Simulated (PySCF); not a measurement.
**Two-photon absorption: SMILES C=C/C=C/C=C/C=C/N, C$_{8}$H$_{11}$N**

Geometry:
```tsv
atom	x (Å)	y (Å)	z (Å)
C1	-4.854	-0.301	1.873
C2	-3.841	0.358	1.283
C3	-2.508	-0.165	1.095
C4	-1.502	0.520	0.496
C5	-0.169	0.028	0.295
C6	0.819	0.739	-0.310
C7	2.162	0.287	-0.526
C8	3.107	1.047	-1.136
N9	4.384	0.670	-1.437
H10	-4.722	-1.315	2.262
H11	-5.841	0.152	1.984
H12	-4.018	1.373	0.907
H13	-2.312	-1.179	1.464
H14	-1.712	1.534	0.131
H15	0.052	-0.984	0.655
H16	0.578	1.750	-0.665
H17	2.425	-0.720	-0.183
H18	2.842	2.055	-1.477
H19	4.746	-0.173	-1.010
H20	5.071	1.392	-1.599
```

Level of theory: TDDFT CAM-B3LYP/aug-cc-pVDZ excited states, vertical, gas phase in PySCF 2.14.0. Geometry: PBE0-D3(BJ)/def2-SVP.

(1) How strongly do the lowest singlets absorb one photon, and two photons of half the energy?

## Answers

(1) δ for parallel linear polarisation; σ at the peak of a Lorentzian of half width 0.1 eV, single beam; Ω is circular over linear.
```
state  E (eV)      f  photon λ (nm)  δ (au)  σ (GM)     Ω                                main
   S1    3.93  1.681            631    3250   18.38  0.65                      HOMO→LUMO 0.97
   S2    4.18  0.007            593     313    2.01  0.82                    HOMO→LUMO+1 0.86
   S3    4.45  0.000            557    25.9    0.19  0.98                    HOMO→LUMO+2 0.90
   S4    4.76  0.000            521     241    2.00  1.27  HOMO→LUMO+3 0.62, HOMO→LUMO+5 0.28
   S5    5.00  0.000            496    99.6    0.91  0.70                    HOMO→LUMO+4 0.84
   S6    5.14  0.011            483     274    2.65  1.21  HOMO→LUMO+5 0.56, HOMO→LUMO+3 0.23
```

Among these, the strongest one-photon state is S1, the strongest two-photon state S1, with a dipole change of 3.3 D (relaxed, norm of the difference vector).

Cost: the PySCF run behind this (20 atoms in its input) took 1.9 min of wall time on one thread of Arm Neoverse V2. The host was shared with other jobs, which can slow a run.
